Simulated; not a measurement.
`O=C[Se]C(=O)S` + `[NH2][GeH3]` → `O=C(S)[NH][GeH3]` + `O=C[SeH]`  (substitution at a C–Se bond)

Program: an electronic-structure code. Geometries: PBE0-D4/def2-TZVP. ΔE: electronic, gas phase. CCSD(T)/CBS adds triple-zeta CCSD(T) − MP2 to the extrapolated MP2 energy (def2 sets, frozen cores). DFT in def2-TZVPP. For Ge, Se outer-core shells are correlated without core-valence functions, which leaves a few kJ/mol of doubt a bond. Scalar relativity is left out up to krypton. One conformer a species, not always the lowest.

| level | ΔE (kJ/mol) |
| --- | --- |
| CAM-B3LYP-D4 | -80.9 |
| CCSD/def2-TZVPP | -76.6 |

What does CCSD(T)/CBS give? (Best estimate.)

The program gave: -67.3 kJ/mol. The listed levels differ from it by -13.6, -9.3 kJ/mol.

What do rigid-rotor, harmonic-oscillator terms from PBE0-D4/def2-TZVP frequencies (298.15 K, 1 bar) make of the CCSD(T)/CBS value? (An estimate is asked.)

Computed: ΔZPE = -2.4 kJ/mol, ΔH = -70.9 kJ/mol, ΔS = -7 J/(mol·K), ΔG = -69.0 kJ/mol. Modes under 50 cm⁻¹ make the entropy rough.

Largest T1 diagnostic among the species: 0.017.

Leaving LDA and LC-ωPBE aside and taking each functional with its dispersion term where it has one, the values, not all of them listed here, spread over 25.1 kJ/mol, from BHLYP-D4 to BLYP-D4. LDA lies −13.5 kJ/mol from PBE without D4. In def2-TZVPP, CCSD(T) changes the Hartree–Fock value by +31.3 kJ/mol (the triples alone add +6.6 kJ/mol) and MP2 changes it by +34.8 kJ/mol. From BLYP to BHLYP (50 % exact exchange), in def2-TZVPP and without D4, ΔE moves by −25.4 kJ/mol.

CCSD(T)/CBS has its own doubt, a few kJ/mol and more with outer-core shells, so smaller differences from it don't rank the levels.

Wall-clock times of runs on species here (5 to 10 atoms): BLYP-D4/def2-TZVPP single point (4 runs), 1.1 to 4.1 s each; BHLYP-D4/def2-TZVPP single point (4 runs), 1.4 to 6 s each; B3LYP-D4/def2-TZVPP single point (4 runs), 1.9 to 7.5 s each; CCSD(T)/def2-TZVPP single point (4 runs), 19 s to 6.2 min each. They ran on 2 to 4 threads of Arm Neoverse N1 or Arm Neoverse V1 (where recorded). Some hosts were shared, and the program was a development build.
